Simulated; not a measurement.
The actinium ion Ac+, configuration [Rn] 5f1 6d0.5 7s0.5 (fractional occupations, a model configuration).

All-electron calculation, scalar-relativistic Kohn-Sham, PBE, spin-polarised, spherical densities, point nucleus; open shells are filled with parallel spins first (spin-orbit coupling, left out, can overturn this in heavy ions). Program: a radial shooting solver on a logarithmic mesh with Libxc functionals.

Energy parts (Ry):
total: -51407.0889
kinetic: 59734.3584
electron-nucleus: -129508.2179
Hartree: 19256.4658
exchange-correlation: -889.6951

Orbitals (lengths in bohr, moments of r in powers of bohr; <r^-3> diverges for s and p1/2):
orbital,occ.,eigenvalue (Ry),<r^-3>
1s up,1,-7873.697,-
1s down,1,-7873.697,-
2s up,1,-1453.656,-
2s down,1,-1453.656,-
2p up,3,-1220.090,41340
2p down,3,-1220.090,41340
3s up,1,-362.6022,-
3s down,1,-362.5990,-
3p up,3,-297.2251,9898
3p down,3,-297.2219,9898
3d up,5,-237.7709,1131
3d down,5,-237.7682,1131
4s up,1,-90.21189,-
4s down,1,-90.20941,-
4p up,3,-68.83983,2553
4p down,3,-68.83772,2553
4d up,5,-46.39809,263.7
4d down,5,-46.39582,263.7
4f up,7,-22.25379,57.67
4f down,7,-22.25041,57.67
5s up,1,-19.46726,-
5s down,1,-19.45552,-
5p up,3,-13.03106,570.1
5p down,3,-13.01460,570.9
5d up,5,-6.06295,46.22
5d down,5,-6.03952,46.35
6s up,1,-3.23367,-
6s down,1,-3.19268,-
6p up,3,-1.77058,84.01
6p down,3,-1.72100,85.04
7s up,0.5,-0.61056,-
7s down,0,-0.53973,-
6d up,0.5,-0.49684,2.964
6d down,0,-0.43015,3.082
5f up,1,-0.26917,2.407
5f down,0,-0.21861,2.579

The highest occupied level is 5f up at -3.662 eV. The configuration is held as typed, so some empty levels lie below it. Spin moment in Bohr magnetons: 2. Summed over all electrons, <r^2> = 78.65 bohr^2, which gives a Langevin (diamagnetic) susceptibility term of -62.3 x 10^-6 cm^3/mol. The density falls to 0.001 e/bohr^3 at r = 4.68 bohr.

Run on one thread of a shared host, so times are rough (Arm Neoverse N1): 0.52 s of CPU time, 0.52 s wall, 15 iterations on 2686 mesh points.
